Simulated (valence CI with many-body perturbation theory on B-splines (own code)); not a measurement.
## Questions on Bk⁸³⁺

Calculated by valence CI with perturbative core correlation (CI+MBPT): four valence electrons over a frozen Dirac-Fock core [Ne], radial functions for each j: 11 s, 11 p, 9 d, 7 f, 5 g, 2 h, 1 i, with the one-electron correlation potential Σ1 (screened to all orders), the two-electron term Σ2, the three-electron term Σ3, Breit, model QED; selected single and double excitations, second order for the rest (own B-spline code, finite nucleus).

No measured spectrum was set against this ion. As an estimate, large intervals hold to a few tenths of a per cent, small ones and those within an open d or f shell to about a per cent.

Levels are named by their leading jj configuration (3d3/2^4 stands for four electrons in 3d with j = 3/2), which in mixed levels can hold well under half, so a name can repeat and another be missing.

Rates and lifetimes use the calculated energies. Strong lines usually hold to 10 to 20 %, long lifetimes can be off by a factor of two.

Question: What is the ground level?

Answer: (3s^2 3p1/2^2) J=0, composition 67 % 3s2.3p2 3P + 32 % 3s2.3p2 1S.

Question: Name the longest-lived excited levels whose lifetime is computed, and their main decay.

Answer: (3s^2 3p1/2 3p3/2) J=2 at 11026 × 10³ cm⁻¹ lives 1.08 ns, mostly by E2 to (3s^2 3p1/2^2) J=0.

Question: How well does LS coupling describe the low levels?

Answer: Among the lowest 20 levels the leading LS term, summed over configurations, holds 58 % on average. For single configurations the figures are 54 % in LS and 91 % in jj coupling. Terms mix most in the J = 2 level at 18287 × 10³ cm⁻¹, where the leading one holds 26 %.

Question: Where does the other parity begin?

Answer: At (3s 3p1/2^2 3p3/2) J=2, 13099 × 10³ cm⁻¹.

Question: What is the ionisation energy?

Answer: 13093 eV; NIST lists 13090 ± 190 eV (theoretical).

Time and hardware: the calculation behind this took 3.4 min (wall time) on one thread of Arm Neoverse V1. The host was shared with other jobs.
